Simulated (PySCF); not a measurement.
**MeSiCl(SeBu)2: calculation and literature**

Cartesian coordinates in Å; atom numbers follow the order of the lines, from 1:
```xyz
34

C    -5.1394    0.5291   -1.0517
C    -4.5381    0.3499    0.3348
C    -3.4408   -0.7093    0.4246
C    -2.2170   -0.3766   -0.4108
Se   -0.7763   -1.7098   -0.2308
Si    0.3416   -0.7307    1.4782
C     1.7744   -1.8386    1.9257
Cl   -0.8263   -0.5227    3.1960
Se    0.8614    1.4334    1.0043
C     1.4729    1.2178   -0.8594
C     2.6271    0.2599   -1.0880
C     3.8905    0.5490   -0.2927
C     5.0047   -0.4469   -0.5698
H    -4.4021    0.9043   -1.7787
H    -5.5334   -0.4237   -1.4420
H    -5.9714    1.2494   -1.0355
H    -5.3365    0.0739    1.0439
H    -4.1383    1.3140    0.6959
H    -3.8407   -1.6893    0.1112
H    -3.1308   -0.8236    1.4748
H    -1.7909    0.6028   -0.1383
H    -2.4398   -0.3573   -1.4871
H     1.4013   -2.8350    2.2089
H     2.3156   -1.4079    2.7814
H     2.4751   -1.9459    1.0849
H     0.5952    0.9181   -1.4489
H     1.7429    2.2457   -1.1485
H     2.8599    0.2837   -2.1686
H     2.2839   -0.7714   -0.8938
H     4.2359    1.5732   -0.5191
H     3.6447    0.5511    0.7829
H     4.6949   -1.4744   -0.3174
H     5.9059   -0.2207    0.0195
H     5.2928   -0.4459   -1.6334
```

The experiment to reproduce: δ $^{77}$Se Se5/Se9 -28.0; δ $^{29}$Si Si6 20.3 ppm (measured; solution; U. Herzog, Habilitationsschrift, TU Bergakademie Freiberg, 2002/2003).

PySCF 2.14.0 with density-fitted response routines calculation with geometry: PBE0-D3(BJ)/def2-SVP and shielding tensors at PBE0/pcSseg-1 (GIAO); rapidly exchanging positions averaged, no relativistic terms, one conformer, no solvent.

Problem. How close does the calculation come?

Solution. 
Reference values: measured (solution; U. Herzog, Habilitationsschrift, TU Bergakademie Freiberg, 2002/2003).
```csv
atoms,quantity,reference,computed,"computed, scaled"
Se5/Se9,δ $^{77}$Se vs Me2Se,-28.0,-101.8,-69.2
Si6,δ $^{29}$Si vs TMS,20.3,74.5,45.7
```

Computed shifts are σ(ref) − σ with the named reference compound (TMS for H and C) calculated as an isolated molecule at the same level. The measured values may be among those fitted. Shieldings were converted by a linear fit to measured shifts: $^{29}$Si (scatter 11.3 ppm rms, 21.5 ppm with the 4 outliers that the fit left out vs TMS, solution or neat liquid); $^{77}$Se (scatter 45.9 ppm rms vs Me2Se, solution or neat liquid). A few per cent of atoms miss by over 2 rms, more outside the fitted compound classes.

Relativistic effects, spin–orbit coupling among them, are left out; they matter for Se and for the light atoms bonded to it.

Time and hardware: the PBE0/pcSseg-1 NMR shielding run behind this (34 atoms in its input) took 2.2 min of wall time on 2 threads of Intel Xeon 6975P-C, with a peak memory of 3.2 GiB. The host was shared with other jobs, which can slow a run.
